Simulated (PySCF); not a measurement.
## NQR parameters of Au(SPMe3)(OH), C₃H₁₀AuOPS

Bonds: Au1-S2, Au1-O16, S2-P3, P3-C4, P3-C5, P3-C6. C4 carries H7, H8, H9; C5 carries H10, H11, H12; C6 carries H13, H14, H15; O16 carries H17.

Method: field gradients with picture change at PBE0/pcSseg-1 (x2c-TZVPall-2c with s functions decontracted on Au), two-component X2C with spin–orbit coupling (screened-nuclear two-electron part), isolated molecule, finite nuclei, PBE0-D3(BJ)/def2-SVP geometry; PySCF integrals, density fitting.

Quadrupole moments (barn): 197Au 0.547, 33S -0.0678, 17O -0.02558. Density functionals give field gradients at transition metals only roughly, most of all for d10 centres.

**Question.** Give Vzz, the asymmetry η and eQq/h.

**Answer.** 
```csv
nucleus,atoms,Vzz (au),η,eQq/h (MHz)
197Au,Au1,-5.396,0.10,-693.6
33S,S2,2.247,0.66,-35.8
17O,O16,-1.516,0.77,9.11
```

**Question.** Where would the pure NQR of 197Au at Au1 lie?

**Answer.** I = 3/2: ν = ½|eQq/h|(1 + η²/3)^½ = 347 MHz, an estimate for the free molecule; solids mostly lie some per cent lower.

**Question.** What do the heavy atoms' gradients become without picture change?

**Answer.** 
```tsv
atoms	with picture change	without
Au1	-5.396	-8.220
```

Vzz in au. Without picture change the untransformed operator acts on decoupled orbitals, whose amplitude near the nucleus is too large.

The PySCF run behind this (17 atoms in its input) took 11 min of wall time on one thread of Arm Neoverse V2, with a peak memory of 2.2 GiB. The host was shared with other jobs.
